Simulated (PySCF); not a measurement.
Vertical ionisation of several complexes

Computed with PySCF 2.14.0, BP86, def2-SVP on the ligands and scalar-relativistic core potentials on the metal (def2; Stuttgart 1997 for actinides; CRENBL for Ra), no spin-orbit coupling, vacuum. One electron is taken off at the relaxed geometry; the lower of the one or two spin states computed is given. Charges are Mulliken's.

The compounds:

```csv
compound,state,point group,M–first ligand (Å)
[TlBr2]+,singlet,D∞h,2.466
[Ac(CO3)]+,singlet,C2v,2.191
[Au(HCN)2]+,singlet,D∞h,1.971
[BiO2]+,singlet,D∞h,1.921
[Ac(S2)]+,singlet,C2v,2.620
[Ra(mal)]+,singlet,C2v,2.497
```

Problem. Order them by vertical ionisation energy, lowest first.
A. [BiO2]+
B. [Ra(mal)]+
C. [Au(HCN)2]+
D. [Ac(S2)]+
E. [TlBr2]+
F. [Ac(CO3)]+

Solution. B (12.39 eV), D (12.45 eV), F (14.36 eV), C (15.59 eV), E (15.90 eV), A (18.18 eV).

Problem. What are the other results?

Solution. 
```json
{"compound": "[TlBr2]+", "ionisation energy (eV)": "15.90", "−ε(HOMO) (eV)": "12.93", "state after": "doublet", "change of charge on M (e)": "0.20", "spin on M after (e)": "-0.03"}
{"compound": "[Ac(CO3)]+", "ionisation energy (eV)": "14.36", "−ε(HOMO) (eV)": "10.48", "state after": "doublet", "change of charge on M (e)": "0.45", "spin on M after (e)": "0.04"}
{"compound": "[Au(HCN)2]+", "ionisation energy (eV)": "15.59", "−ε(HOMO) (eV)": "11.98", "state after": "doublet", "change of charge on M (e)": "0.66", "spin on M after (e)": "0.94"}
{"compound": "[BiO2]+", "ionisation energy (eV)": "18.18", "−ε(HOMO) (eV)": "14.51", "state after": "doublet", "change of charge on M (e)": "0.46", "spin on M after (e)": "-0.17"}
{"compound": "[Ac(S2)]+", "ionisation energy (eV)": "12.45", "−ε(HOMO) (eV)": "9.50", "state after": "doublet", "change of charge on M (e)": "0.53", "spin on M after (e)": "0.04"}
{"compound": "[Ra(mal)]+", "ionisation energy (eV)": "12.39", "−ε(HOMO) (eV)": "9.32", "state after": "doublet", "change of charge on M (e)": "0.21", "spin on M after (e)": "0.00"}
```

One start shape was tried for each compound. Distances are means of the shortest metal–ligand contacts. Open shells may have lower solutions than those found. Ligands: mal malondialdehyde enolate.

Run times: 18 timed runs behind this (inputs of 3 to 9 atoms) took 1.5 to 59 s of wall time each (median 13 s), on 2 to 4 threads of various AMD EPYC, Arm Neoverse and Intel Xeon processors. The hosts were shared, so the times are rough.
